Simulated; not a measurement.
All-electron atom: neutral iodine in [Kr] 4d10 5s2 5p(up 2.5, down 2.5) (fractional occupations, a model configuration). All-electron calculation, scalar-relativistic Kohn-Sham, BLYP, spin-polarised, spherical densities, finite nucleus; Fermi nuclear charge, rms radius 4.75 fm. Program: a radial shooting solver on a logarithmic mesh with Libxc functionals.

Unscreened Slater integrals over Kohn-Sham orbitals (cm^-1). They are taken over the spin-up orbitals.

| integral | value |
|---|---|
| F0(5p,5p) | 79968 |
| F2(5p,5p) | 42022 |
| F0(5p,5s) | 88489 |
| G1(5p,5s) | 56715 |
| F0(5p,4d) | 102180 |
| F2(5p,4d) | 26174 |
| G1(5p,4d) | 7913.5 |
| G3(5p,4d) | 7271.1 |
| F0(5p,4p) | 103590 |
| F2(5p,4p) | 22192 |
| G0(5p,4p) | 4098.9 |
| G2(5p,4p) | 5236.3 |
| F0(5s,5s) | 100880 |
| F0(5s,4d) | 124330 |
| G2(5s,4d) | 14858 |
| F0(5s,4p) | 126730 |
| G1(5s,4p) | 8482.5 |
| F0(4d,4d) | 215020 |
| F2(4d,4d) | 108710 |
| F4(4d,4d) | 72087 |
| F0(4d,4p) | 230190 |
| F2(4d,4p) | 116890 |
| G1(4d,4p) | 148740 |
| G3(4d,4p) | 92135 |
| F0(4p,4p) | 249050 |
| F2(4p,4p) | 130710 |

Derived for the open shells (J is the average intra-shell exchange parameter used in DFT+U). 5p: J = F2/5 = 8404 cm^-1.

Timing: the calculation behind this took 0.3 s of wall time on one thread (processor not recorded).
